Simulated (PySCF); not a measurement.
Isomers of [C8H20P]+ (charge +1), mass 147.130 u with the commonest isotopes. Method used: PySCF 2.14.0, PBE0-D3(BJ)/def2-SVP geometry optimisation, gas phase. One conformer each, none proved a minimum here; rigid rotors.

Task: Order these by dipole moment (about the centre of mass), smallest first.
A. `[CH3:1][CH2:2][P+:3]([CH2:4][CH3:5])([CH2:6][CH3:7])[CH2:8][CH3:9]` (charge +1) with C1–C2–P3–C4 -179°, C2–P3–C4–C5 179°, C2–P3–C6–C7 61°, C2–P3–C8–C9 -59°
B. `[CH3:1][CH2:2][P+:3]([CH3:4])([CH2:5][CH3:6])[CH:7]([CH3:8])[CH3:9]` (charge +1) with C1–C2–P3–C4 65°, C2–P3–C5–C6 -62°, C2–P3–C7–C8 -60°
C. `[CH3:1][CH2:2][CH2:3][CH2:4][P@@H+:5]([CH3:6])[CH2:7][CH2:8][CH3:9]` (charge +1) with C1–C2–C3–C4 -175°, C2–C3–C4–P5 -59°, C3–C4–P5–C6 -174°, C4–P5–C7–C8 -173°, P5–C7–C8–C9 -60°

Result: A (0.01 D), B (0.81 D), C (3.28 D).

Task: Order these by rotational constant C, largest first.
A. `[CH3:1][CH2:2][P+:3]([CH3:4])([CH2:5][CH3:6])[CH:7]([CH3:8])[CH3:9]` (charge +1) with C1–C2–P3–C4 65°, C2–P3–C5–C6 -62°, C2–P3–C7–C8 -60°
B. `[CH3:1][CH2:2][P+:3]([CH2:4][CH3:5])([CH2:6][CH3:7])[CH2:8][CH3:9]` (charge +1) with C1–C2–P3–C4 -179°, C2–P3–C4–C5 179°, C2–P3–C6–C7 61°, C2–P3–C8–C9 -59°
C. `[CH3:1][CH2:2][CH2:3][CH2:4][P@@H+:5]([CH3:6])[CH2:7][CH2:8][CH3:9]` (charge +1) with C1–C2–C3–C4 -175°, C2–C3–C4–P5 -59°, C3–C4–P5–C6 -174°, C4–P5–C7–C8 -173°, P5–C7–C8–C9 -60°

Result: A (860.7 MHz), B (807.2 MHz), C (571.5 MHz).

Task: Order these by out-of-plane moment Σ m c² = (Ia + Ib − Ic)/2, largest first.
A. `[CH3:1][CH2:2][P+:3]([CH2:4][CH3:5])([CH2:6][CH3:7])[CH2:8][CH3:9]` (charge +1) with C1–C2–P3–C4 -179°, C2–P3–C4–C5 179°, C2–P3–C6–C7 61°, C2–P3–C8–C9 -59°
B. `[CH3:1][CH2:2][CH2:3][CH2:4][P@@H+:5]([CH3:6])[CH2:7][CH2:8][CH3:9]` (charge +1) with C1–C2–C3–C4 -175°, C2–C3–C4–P5 -59°, C3–C4–P5–C6 -174°, C4–P5–C7–C8 -173°, P5–C7–C8–C9 -60°
C. `[CH3:1][CH2:2][P+:3]([CH3:4])([CH2:5][CH3:6])[CH:7]([CH3:8])[CH3:9]` (charge +1) with C1–C2–P3–C4 65°, C2–P3–C5–C6 -62°, C2–P3–C7–C8 -60°

Result: C (108.46 u·Å²), A (88.35 u·Å²), B (59.31 u·Å²).

```tsv
SMILES	point group	Ia (u·Å²)	Ib (u·Å²)	Ic (u·Å²)	κ	μa (D)	μb (D)	μc (D)
CC[P+](CC)(CC)CC	near D2d	399.76	403.04	626.10	0.96	0.01	0.01	0.00
CC[P+](C)(CC)C(C)C	C1	335.28	468.82	587.19	-0.33	0.40	0.33	0.63
CCCC[P@@H+](C)CCC	C1	289.23	713.77	884.37	-0.77	2.20	2.44	0.05
```

Run times: 3 timed runs behind this (PBE0-D3(BJ)/def2-SVP geometry optimisation; inputs of 29 atoms) needed 2.2 to 3.4 min of wall time each, on one thread of various AMD EPYC and Arm Neoverse processors. The hosts were shared with other jobs, which can slow a run.
